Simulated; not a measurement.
Another site gives an ion 2.96 eV lower (`c1cc[nH+]cc1`) at the level frozen-core CCSD(T)/cc-pVTZ // PBE0-D4/def2-TZVP.

All values below come from frozen-core CCSD(T)/cc-pVTZ // PBE0-D4/def2-TZVP run with an electronic-structure code. The restricted HF reference is unstable towards unrestricted orbitals.

Input:
```yaml
crystal:
  periodic: [false, false, false]
  atoms:
    - { symbol: C, position_ang: [0.998621, -0.794408, -0.03459] }
    - { symbol: C, position_ang: [1.483719, 0.492514, -0.077285] }
    - { symbol: N, position_ang: [0.6728, 1.553702, -0.055655] }
    - { symbol: C, position_ang: [-0.65482, 1.421652, 0.00871] }
    - { symbol: C, position_ang: [-1.26142, 0.187513, 0.056324] }
    - { symbol: C, position_ang: [-0.432024, -0.997681, 0.035735] }
    - { symbol: H, position_ang: [1.664329, -1.650774, -0.052588] }
    - { symbol: H, position_ang: [2.547219, 0.698664, -0.130435] }
    - { symbol: H, position_ang: [-1.231265, 2.340294, 0.021607] }
    - { symbol: H, position_ang: [-2.340525, 0.089221, 0.108515] }
    - { symbol: H, position_ang: [-0.684124, -1.657423, 0.894506] }
    - { symbol: H, position_ang: [-0.76251, -1.683275, -0.774845] }
basis:
  gaussian: { orbitals: cc-pVTZ }
correlation:
  method: ccsd_t
total_charge: 1
```

Output:

```
Functional definition: HF
1519 factors; integrals over basis functions are off by at most 1.1e-3 eV
mean field evaluation 1: about -6716.5656 eV, gradient 4.3e1 eV
mean field evaluation 2: about -6716.9909 eV, gradient 4.3e1 eV
mean field evaluation 4: about -6722.1669 eV, gradient 5.7e0 eV
mean field evaluation 8: about -6722.3135 eV, gradient 8.8e-1 eV
mean field evaluation 16: about -6716.5656 eV, gradient 4.3e1 eV
mean field evaluation 32: about -6714.7334 eV, gradient 6.3e0 eV
mean field -6722.32427367 eV, -247.0408605022 hartree, gradient 9.3e-6 eV, S^2 0.000000; 1 other end points of the search recorded, 0 dependent functions left out; unrestricted orbitals would lower it
6 core orbitals not correlated
reference -6722.32427367 eV, -247.0408605022 hartree; 15, 15 occupied and 243, 243 virtual orbitals, 1519 factors
second order -26.38950976 eV of doubles, -0.00000000 eV of singles
cycle   1  -26.20237223 eV  change    1.9e-1 eV  update   1.3e-1
cycle   2  -26.96111846 eV  change   -7.6e-1 eV  update   4.2e-2
cycle   3  -27.13438691 eV  change   -1.7e-1 eV  update   2.2e-2
cycle   4  -27.11876009 eV  change    1.6e-2 eV  update   6.9e-3
cycle   5  -27.11528112 eV  change    3.5e-3 eV  update   4.7e-3
cycle   6  -27.11691287 eV  change   -1.6e-3 eV  update   1.6e-3
cycle   7  -27.11631666 eV  change    6.0e-4 eV  update   6.9e-4
cycle   8  -27.11620910 eV  change    1.1e-4 eV  update   1.9e-4
cycle   9  -27.11628104 eV  change   -7.2e-5 eV  update   8.2e-5
cycle  10  -27.11627875 eV  change    2.3e-6 eV  update   2.3e-5
perturbative correction -1.47210895 eV, -0.0540990060 hartree
Total energy: -6750.91266136 eV, -248.0914643720 hartree
```

Cost: very roughly 8 core-minutes.
